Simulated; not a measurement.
Reactions of ClH3NNbOS (`[NH2][Nb]([OH])(=[S])[Cl]`).

Isolated molecules relaxed with PBE0-D4/def2-TZVP; ΔE leaves out vibrations. CCSD(T)/CBS is the MP2 limit (def2-TZVPP, def2-QZVPP) plus CCSD(T) − MP2 in def2-TZVPP, frozen cores. This one scheme is used for every species. Elements past krypton have def2 core potentials. For In, Nb, Y outer-core shells are correlated without core-valence functions, which leaves a few kJ/mol of doubt a bond. Each species was taken in one conformer, which may not be the lowest.

Question: Order these by ΔE at CCSD(T)/CBS, lowest first. (An estimate is asked.)
A. `[NH2][Nb]([OH])(=[S])[Cl]` + CH₃OH → `C[O][Nb]([NH2])(=[S])[Cl]` + H₂O
B. `[NH2][Nb]([OH])(=[S])[Cl]` + `[NH2][Al]([OH])[SiH2]Cl` → `[NH2][Nb]([NH2])([OH])=[S]` + `[OH][Al]([Cl])[SiH2]Cl`
C. `[NH2][Nb]([OH])(=[S])[Cl]` + `[NH2][Y]([F])[F]` → `[OH][Nb]([F])(=[S])[Cl]` + `[NH2][Y]([NH2])[F]`
D. `[NH2][Nb]([OH])(=[S])[Cl]` + HCl → `[NH2][Nb](=[S])([Cl])[Cl]` + H₂O
E. `[NH2][Nb]([OH])(=[S])[Cl]` + NH₃ → `[NH2][Nb]([NH2])(=[S])[Cl]` + H₂O
F. `[NH2][Nb]([OH])(=[S])[Cl]` + NH₃ → `[NH2][Nb]([NH2])([OH])=[S]` + HCl
G. `[NH2][Nb]([OH])(=[S])[Cl]` + `C[O][In]([F])[Cl]` → `[NH2][Nb]([OH])([F])=[S]` + `C[O][In]([Cl])[Cl]`
H. `[NH2][Nb]([OH])(=[S])[Cl]` + `CB[SiH2]N` → `[NH2][Nb]([NH2])(=[S])[Cl]` + `CB[SiH2]O`

Answer: G (-0.60 eV), D (-0.35 eV), A (-0.21 eV), H (+0.04 eV), B (+0.15 eV), E (+0.45 eV), C (+0.73 eV), F (+0.92 eV).

Largest T1 diagnostic: 0.023, for `[NH2][Nb]([OH])([F])=[S]`.

Wall-clock times of runs on species here (2 to 12 atoms): PBE0-D4/def2-TZVPP single point (19 runs), 0.2 to 7 s each on 2 to 4 threads, plus one NVIDIA H100 GPU for one of the runs; PBE0-D4/def2-TZVP vibrational analysis (18 runs), 0.8 s to 3.1 min each on 2 to 4 threads, plus one NVIDIA H100 GPU for one of the runs. They ran on various AMD EPYC, Arm Neoverse and Intel Xeon processors (where recorded). Some hosts and some GPUs were shared, and the program was a development build.
